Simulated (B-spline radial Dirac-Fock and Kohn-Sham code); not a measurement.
# Binding energies of Hs¹⁰³⁺

System: Hs¹⁰³⁺, configuration [He] 2s2 2p1 (predicted ground configuration); nuclear rms radius 5.9666 fm (A = 269).

Level of theory: relaxed Dirac-Fock hole states (ΔSCF) with Breit and QED corrections and a finite nucleus; a radial atomic solver. Correlation and solid-state effects are left out. Energies are counted from the vacuum level.

All terms are in eV, carry their sign (relaxation lowers the binding energy) and add up to the binding energy; ⟨r⟩ is the mean radius of the orbital in the initial state.

```
subshell  −ε (Koopmans)  relaxation    Breit      QED  binding energy  ⟨r⟩ (bohr)
       K       190333.3      -13.65  -673.74  -467.49        189178.4       0.010
      L1        48667.7       -1.15   -85.67   -92.78         48488.1       0.042
    L2,3        41959.7       -0.99   -71.76   -17.36         41869.5       0.045
```

For the deepest level, K (1s), the Breit terms make up -0.356 % of the binding energy, QED -0.247 % and orbital relaxation -0.007 %.

Going to the tabulated ground configuration of the next ion removes an electron from L2,3 (2p), computed at 41869.5 eV. NIST lists 48100 ± 500 eV as the ionisation energy of this species (theoretical), +6230.45 eV from the computed value. Where a p, d or f shell is open in either ion the computed value averages over both j values and all terms, while the table refers to the lowest levels; that difference holds spin-orbit splitting (largest in heavy or highly charged ions), term energies where several electrons share open shells, and correlation, and it can reach 10 % or more.
